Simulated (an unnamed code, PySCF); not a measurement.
Gas-phase reaction R1 → P1, each structure at its B3LYP-D3(BJ)/def2-TZVP stationary point, reached from a drawn start; harmonic modes at that level show minima.
R1, BH7O2Sn (SMILES B[O][SnH3].O) (charge 0, multiplicity 1):
```json
[
 {"atom": "O", "x (Å)": "0.6754", "y (Å)": "0.2009", "z (Å)": "0.1240"},
 {"atom": "Sn", "x (Å)": "-1.2957", "y (Å)": "0.1269", "z (Å)": "0.5985"},
 {"atom": "H", "x (Å)": "-1.6167", "y (Å)": "-1.4852", "z (Å)": "1.0211"},
 {"atom": "H", "x (Å)": "-2.1179", "y (Å)": "0.7220", "z (Å)": "-0.7658"},
 {"atom": "H", "x (Å)": "-1.4033", "y (Å)": "1.1971", "z (Å)": "1.9316"},
 {"atom": "B", "x (Å)": "1.6319", "y (Å)": "0.9083", "z (Å)": "0.7417"},
 {"atom": "H", "x (Å)": "1.3782", "y (Å)": "1.6048", "z (Å)": "1.6896"},
 {"atom": "H", "x (Å)": "2.7531", "y (Å)": "0.8304", "z (Å)": "0.3216"},
 {"atom": "O", "x (Å)": "-0.2294", "y (Å)": "-1.6248", "z (Å)": "-1.7062"},
 {"atom": "H", "x (Å)": "0.4914", "y (Å)": "-1.1004", "z (Å)": "-1.3202"},
 {"atom": "H", "x (Å)": "-0.2670", "y (Å)": "-1.3802", "z (Å)": "-2.6360"}
]
```
P1, BH7O2Sn (SMILES BO.[OH][SnH3]) (charge 0, multiplicity 1, Z-matrix in Å and degrees):
```
O
H 1 0.9621
Sn 1 2.0070 2 114.34
H 3 1.6978 1 102.62 2 -162.94
H 3 1.7063 4 114.38 1 115.98
H 3 1.7113 4 113.73 5 130.41
H 1 1.7448 2 115.33 3 144.68
O 7 0.9833 1 171.37 2 -133.23
B 8 1.3383 7 113.48 1 -0.66
H 9 1.1954 8 118.58 7 180.00
H 9 1.2055 10 120.79 8 -180.00
```

P less R. No zero-point or thermal terms; no spin–orbit coupling. One arrangement of each flexible species, with no search for the lowest. No counterpoise correction.

Frozen-core correlation throughout. In cc and def2 sets filled d and f shells under p-block atoms count as core.

Programs: the unnamed code with Gaussian orbitals; PySCF for the D3/D4 terms. No computed number here is a measurement. Elements past Kr take the def2 small-core potentials, without spin–orbit coupling.

PBE/def2-TZVPPD gives -5.4 kJ/mol for the reaction energy.

Question: Predict the shift from PBE, with its sign, for: PBE-D3(BJ)/def2-TZVPPD, r2SCAN/def2-TZVPPD, PBE0/def2-TZVPPD, wB97M-V/def2-TZVPPD, B2PLYP/def2-TZVPPD, MP2/def2-QZVPPD, CCSD(T)/def2-TZVPPD.

Answer: PBE-D3(BJ)/def2-TZVPPD 0.8; r2SCAN/def2-TZVPPD 3.5; PBE0/def2-TZVPPD 1.3; wB97M-V/def2-TZVPPD 5.2; B2PLYP/def2-TZVPPD 3.1; MP2/def2-QZVPPD 6.6; CCSD(T)/def2-TZVPPD 6.4 kJ/mol. 7 of 7 lie above PBE; the widest gap is to MP2/def2-QZVPPD.
